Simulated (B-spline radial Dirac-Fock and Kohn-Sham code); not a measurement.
These are calculated numbers from a radial finite-basis atomic code; the model is Dirac-Fock ΔSCF + Breit + QED. No correlation.

Question: An atom or ion in its tabulated ground configuration has these computed binding energies (the last is its least bound level). Which is it?

```tsv
level	binding energy (eV)
1s	5744.4
2s	894.3
2p1/2	786.9
2p3/2	779.8
3s	279.5
3p	253.9
```

Answer: V¹⁰⁺: Z = 23 with 13 electrons, [Ne] 3s2 3p1. The hydrogen-like estimate √(E/Ry) = 20.5 for the K level lies 2.5 below Z; the outermost level, at 253.9 eV, fixes the charge.

Question: Identify the element and charge state from the binding energies below (tabulated ground configuration; the least bound level is included).

```tsv
level	binding energy (eV)
1s	153102.4
2p1/2	29250.0
3p3/2	6020.2
4s	2334.1
4p1/2	2121.6
5p1/2	574.0
6p3/2	140.0
```

Answer: Lr⁸⁺: Z = 103 with 95 electrons, [Rn] 5f9. The hydrogen-like estimate √(E/Ry) = 106.1 for the K level lies 3.1 above Z (screening lowers it, relativity raises it); the outermost level, at 140.0 eV, fixes the charge.
